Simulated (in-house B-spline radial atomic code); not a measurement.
# LC-wPBE excitations of Ac3+

Method: LC-wPBE. Computed with a B-spline radial code for spherical atoms: linear response of the closed shell [Xe] 4f14 5d10 6s2 6p6 with the functional's adiabatic kernel; scalar-relativistic (spin-free one-electron X2C), finite nucleus, no spin-orbit coupling, no double excitations, S, P, D and F terms only; shells from n = 4 respond. Only terms of natural parity with L up to 3 were computed.

Spin-orbit coupling is strong here, so these LS terms don't match observed levels.

Command:
```bash
python run_td.py task.json out
```
Settings (radii: box in bohr, nucleus in fm):
```
Z                        89
electrons                86
configuration            [Xe] 4f14 5d10 6s2 6p6
hamiltonian              x2c
method                   lc_wpbe
box_radius               23.08
rms_radius               5.66974
intervals                71
```

Run time, properties included: 7.3 s on 1 thread of Intel(R) Xeon(R) Platinum 8488C (Sapphire Rapids) (shared host).

The lowest states, in the order of their Tamm-Dancoff energies; the method's threshold (minus the highest occupied level) is 45.85 eV. Labels give the largest channel, * marks a mixed state, and oscillator strengths are full-response dipole values. Semilocal kernels can invert the small singlet-triplet splittings of Rydberg terms. Energies in eV:

```csv
state,full response,Tamm-Dancoff,oscillator strength
6p → 6d 3P,?,?,-
6p → 5f 3D,?,?,-
6p → 6d 3F,19.698,19.803,-
6p → 6d 1F,20.973,20.996,-
6p → 7s 3P,21.489,21.498,-
6p → 7s 1P,21.809,21.837,0.337
6p → 5f 1D,22.937,23.152,-
6p → 6d 1P,24.297,24.874,5.86
6p → 7p 3S,26.278,26.293,-
6p → 7p 3D,26.748,26.755,-
6p → 7p 1D,26.971,26.985,-
6p → 7p 1S,28.004,28.117,-
```

Problem. Where does 6p → 6d 3P lie?

Solution. At 19.372 eV in full response, 19.450 eV in Tamm-Dancoff.

Problem. Where does 6p → 5f 3D lie?

Solution. At 19.694 eV in full response, 19.752 eV in Tamm-Dancoff.

Problem. How large is the singlet-triplet splitting of 6p → 6d (F terms) in Tamm-Dancoff?

Solution. 1.19 eV, from the unrounded values.

Problem. What polarisabilities and dispersion coefficient does the method give?

Solution. Dipole 9.875 bohr³, quadrupole 41.1 bohr⁵, C6 78.26 hartree·bohr⁶ for two such species.
